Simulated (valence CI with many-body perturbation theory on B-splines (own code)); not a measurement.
**Questions on Cf LXXXIV**

Level of theory: valence CI with perturbative core correlation (CI+MBPT): five valence electrons over a frozen Dirac-Fock core [Ne], a basis of 9 s, 9 p, 8 d, 6 f, 3 g, 1 h functions for each j, with the one-electron correlation potential Σ1 (screened to all orders), the two-electron term Σ2, the three-electron term Σ3, Breit, model QED; selected single and double excitations, second order for the rest, scaled by the run's own slope (own B-spline code, finite nucleus).

No measured spectrum was set against this ion. As an estimate, large intervals hold to a few tenths of a per cent, small ones and those within an open d or f shell to about a per cent. Among the levels kept, up to 1200 cm⁻¹ of a level comes from second order outside the variational space, and about a tenth of that is noise between levels of different J, which matters for small intervals.

Levels are named by their leading jj configuration (3d3/2^4 stands for four electrons in 3d with j = 3/2), which in mixed levels can hold well under half, so a name can repeat and another be missing.

Rates and lifetimes use the calculated energies. Strong lines usually hold to 10 to 20 %, long lifetimes can be off by a factor of two.

(1) What is the ground level?

(2) What are the static dipole polarisabilities of the lowest levels?

(3) Name the longest-lived excited levels whose lifetime is computed, and their main decay.

(4) Among levels below 2188.1 eV, which E1 lines absorb most strongly from the ground level?

(5) What is the ionisation energy?

(6) Where does the other parity begin?

(7) How well does LS coupling describe the low levels?

## Answers

(1) (3s^2 3p1/2^2 3p3/2) J=3/2, composition 49 % 3s²3p³ ²P° + 28 % 3s²3p³ ²D° + 23 % 3s²3p³ ⁴S°, g = 1.315.

(2) (3s^2 3p1/2^2 3p3/2) J=3/2 0.000586 (tensor 3.5e-05) bohr³, of which the core gives 1.18e-05.

(3) (3s^2 3p1/2 3p3/2 3d5/2) J=9/2 at 2054.4 eV lives 877 ps, mostly by E2 to (3s^2 3p1/2^2 3d5/2) J=5/2; (3s^2 3p1/2 3p3/2 3d3/2) J=7/2 at 1756.7 eV lives 155 ps, mostly by E1 to (3s^2 3p1/2 3p3/2^2) J=5/2.

(4) to (3s^2 3p1/2 3p3/2 3d3/2) J=3/2 at 0.6772 nm, f = 0.615; to (3s^2 3p1/2 3p3/2 3d3/2) J=5/2 at 0.6873 nm, f = 0.423; to (3s^2 3p1/2 3p3/2 3d3/2) J=1/2 at 0.6795 nm, f = 0.205.

(5) 11827 eV; NIST lists 11820 ± 190 eV (theoretical).

(6) At (3s^2 3p1/2^2 3d3/2) J=3/2, 331.2 eV.

(7) Among the lowest 20 levels the leading LS term, summed over configurations, holds 51 % on average. For single configurations the figures are 48 % in LS and 90 % in jj coupling. Terms mix most in the J = 3/2 level at 1750.0 eV, where the leading one holds 29 %.

Timing: the calculation behind this took 28 s of wall time on one thread of Arm Neoverse V2. The host was shared, so the time is rough.
